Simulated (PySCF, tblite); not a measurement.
Isomers of C5H7ClN2Si. Computed with GFN2-xTB (tblite): harmonic, unscaled wavenumbers at the GFN2-xTB geometry, gas phase. Errors from tens to a few hundred cm⁻¹ against measured bands are possible. Modes of hydrogen on silicon can be 10 to 20 % off. One conformer each.

Electronic energies: PBE0/pcSseg-1 single points on the GFN2-xTB geometries (PySCF, gas phase).

```
                 SMILES  electronic energy, lowest = 0 (kJ/mol)
C=CC[Si@@H](Cl)/N=C/C#N                                    88.0
 C=NC[Si@H](Cl)/C=C\C#N                                   131.2
   N#CCC[Si@@H](Cl)CC#N                                     0.0
 C=Cc1cc(Cl)n([SiH3])n1                                   174.6
   C=Cc1c(Cl)ncn1[SiH3]                                   123.7
    [SiH3]Nc1ccc(Cl)nc1                                    54.1
    Cc1cnnc([SiH3])c1Cl                                   209.3
```

Task: How do GFN2-xTB zero-point energies change the relative energies?

Result: 
```
                 SMILES  ZPE (kJ/mol)  of it from modes above 1550 cm⁻¹  electronic (kJ/mol)  with ZPE, lowest = 0 (kJ/mol)  lowest mode (cm⁻¹)  rings
   N#CCC[Si@@H](Cl)CC#N         286.9                             149.1                  0.0                            0.0                  28      0
    [SiH3]Nc1ccc(Cl)nc1         279.7                             135.3                 54.1                           47.0                  53      1
C=CC[Si@@H](Cl)/N=C/C#N         282.4                             156.2                 88.0                           83.5                  25      0
   C=Cc1c(Cl)ncn1[SiH3]         278.8                             125.9                123.7                          115.6                  62      1
 C=NC[Si@H](Cl)/C=C\C#N         282.0                             154.6                131.2                          126.3                  22      0
 C=Cc1cc(Cl)n([SiH3])n1         277.6                             126.4                174.6                          165.3                  66      1
    Cc1cnnc([SiH3])c1Cl         276.5                             113.7                209.3                          198.9                  74      1
```

The zero-point energies span 10.4 kJ/mol, from `Cc1cnnc([SiH3])c1Cl` to `N#CCC[Si@@H](Cl)CC#N`. The order is unchanged.

Task: And how do the electronic energies of GFN2-xTB itself compare?

Result: `N#CCC[Si@@H](Cl)CC#N` 187.8; `[SiH3]Nc1ccc(Cl)nc1` 0.0; `C=CC[Si@@H](Cl)/N=C/C#N` 215.9; `C=Cc1c(Cl)ncn1[SiH3]` 32.7; `C=NC[Si@H](Cl)/C=C\C#N` 274.6; `C=Cc1cc(Cl)n([SiH3])n1` 87.9; `Cc1cnnc([SiH3])c1Cl` 154.1 kJ/mol, lowest = 0. Against the energies above, taken from the same isomer `N#CCC[Si@@H](Cl)CC#N`, the largest difference is 278.8 kJ/mol.

Task: What do entropy and thermal enthalpy add at 298.15 K and 1 bar (rigid rotor, harmonic oscillator, one conformer each)?

Result: 
```tsv
SMILES	point group	symmetry number	S (J/(mol K))	H − H(0) (kJ/mol)	ZPE + H − H(0) − TS (kJ/mol)
N#CCC[Si@@H](Cl)CC#N	C1	1	452.9	32.08	183.9
C=Cc1cc(Cl)n([SiH3])n1	Cs	1	415.6	28.99	182.6
Cc1cnnc([SiH3])c1Cl	Cs	1	415.4	29.19	181.8
```

Not tabulated: `[SiH3]Nc1ccc(Cl)nc1` (point group not settled); `C=CC[Si@@H](Cl)/N=C/C#N` (lowest mode only 25 cm⁻¹); `C=Cc1c(Cl)ncn1[SiH3]` (point group not settled); `C=NC[Si@H](Cl)/C=C\C#N` (lowest mode only 22 cm⁻¹).

Wall times with 16 atoms in the input: PBE0/pcSseg-1 NMR shielding in PySCF (7 runs), 35 to 94 s each. They ran on one thread of various Arm Neoverse and Intel Xeon processors. The times give a sense of scale. The hosts were shared with other jobs, which can slow a run.
